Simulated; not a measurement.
Reactions of C2H7ClGe, SMILES `[CH3][GeH2][CH2]Cl`.

Isolated molecules relaxed with PBE0-D4/def2-TZVP; ΔE leaves out vibrations. CCSD(T)/CBS is the MP2 limit (def2-TZVPP, def2-QZVPP) plus CCSD(T) − MP2 in def2-TZVPP, frozen cores. This one scheme is used for every species. DFT in def2-TZVPP. Elements past krypton have def2 core potentials. For Ge, I, In, Mo, Se outer-core shells are correlated without core-valence functions, which leaves a few kJ/mol of doubt a bond. Scalar relativity is left out up to krypton. One conformer a species, not always the lowest.

```csv
reaction,PBE-D4 (kJ/mol),CCSD/CBS(def2) (kJ/mol),CCSD(T)/CBS(def2) (kJ/mol)
`[CH3][GeH2][CH2]Cl` + CH₃SH → `[CH3][GeH2][CH2]S` + `CCl`,-4,-4,-5
`[CH3][GeH2][CH2]Cl` + `[SeH][InH2]` → `Cl[CH2][GeH2][SeH]` + `[CH3][InH2]`,73,79,78
`[CH3][GeH2][CH2]Cl` + `C=N` → `N=[CH][GeH2][CH2]Cl` + CH₄,-1,7,5
`[CH3][GeH2][CH2]Cl` + `F[Si]F` → `[F][GeH2][CH2]Cl` + `C[Si]F`,128,135,136
`[CH3][GeH2][CH2]Cl` + `C=C(F)[SiH2]N` → `C=[C](F)[GeH2][CH3]` + `N[SiH2]CCl`,0,1,1
`[CH3][GeH2][CH2]Cl` + `N[SiH2]I` → `[CH3][GeH2][I]` + `N[SiH2]CCl`,-6,-8,-6
`[CH3][GeH2][CH2]Cl` + `[NH2][Mo](=[O])(=[S])[Cl]` → `[NH2][GeH2][CH2]Cl` + `[CH3][Mo](=[O])(=[S])[Cl]`,76,62,66
`[CH3][GeH2][CH2]Cl` + `OBO` → `[CH3][GeH2][B](O)O` + `CCl`,-3,7,6
`[CH3][GeH2][CH2]Cl` + `CSBCl` → `C[S][GeH2][CH3]` + `ClBCCl`,24,21,23
`[CH3][GeH2][CH2]Cl` + `C[O][GeH2][OH]` → `C[O][GeH2][CH3]` + `[OH][GeH2][CH2]Cl`,3,3,3
```

Largest T1 diagnostic: 0.025, for `[CH3][Mo](=[O])(=[S])[Cl]`.

Wall times of runs on species here (3 to 12 atoms): PBE-D4/def2-TZVPP single point (29 runs), 0.3 to 3.8 s each; PBE0-D4/def2-TZVP vibrational analysis (20 runs), 1.7 s to 3.3 min each. They ran on 2 to 4 threads of various AMD EPYC, Arm Neoverse and Intel Xeon processors (where recorded). Some hosts were shared, so the times are rough. The program was a development build.
